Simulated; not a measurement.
Question: The protactinium ion Pa2+, configuration [Rn] 5f2 6d1. Method: scalar-relativistic Kohn-Sham, BLYP, spin-polarised, spherical densities, point nucleus; open shells are filled with parallel spins first (spin-orbit coupling, left out, can overturn this in heavy ions); computed with a radial shooting solver on a logarithmic mesh with Libxc functionals. Some entries of the table are withheld. Estimate them.

orbital  occ.  eigenvalue (eV)  <1/r> (bohr^-1)  <r^2> (bohr^2)
1s down     1        -113077.0            120.7       0.0002694
1s up       1        -113077.0            120.7       0.0002694
2s up       1        -21064.12            28.41        0.004033
2s down     1        -21064.10            28.41        0.004033
2p up       3        -17555.54            23.82        0.003591
2p down     3        -17555.52            23.82        0.003591
3s up       1        -5306.806            10.48         0.02584
3s down     1        -5306.649            10.48         0.02584
3p up       3        -4330.666            9.182         0.02763
3p down     3        -4330.502            9.182         0.02762
3d up       5        -3472.309            8.530         0.02299
3d down     5        -3472.177            8.530         0.02299
4s up       1        -1351.176            4.565          0.1197
4s down     1        -1351.059            4.565          0.1197
4p up       3        -1032.357            4.023          0.1396
4p down     3        -1032.259            4.022          0.1396
4d up       5        -707.5414            3.633          0.1527
4d down     5        -707.4337            3.633          0.1527
4f up       7        -361.4581            3.287          0.1539
4f down     7        -361.2944            3.287          0.1539
5s up       1        -307.5081            2.046          0.5196
5s down     1        -306.9381            2.048          0.5187
5p up       3        -209.7904            1.765          0.6625
5p down     3        -209.0327            1.767          0.6609
5d up       5        -106.0878            1.456          0.9357
5d down     5        -105.1148            1.459          0.9326
6s up       1              (1)           0.8727           2.535
6s down     1              (2)           0.8725           2.536
6p up       3         -35.4956           0.6969           3.839
6p down     3         -34.2816           0.6951           3.865
5f up       2         -15.3826           0.8696           2.940
6d up       1         -14.3140           0.4512           8.919
5f down     0         -14.1888           0.8669           3.014
6d down     0         -13.4293           0.4400           9.419

Answer: 
(1) 6s up eigenvalue (eV): -58.9053
(2) 6s down eigenvalue (eV): -57.6428

Cost: the run behind this took 0.53 s (wall time) on one thread (processor not recorded).
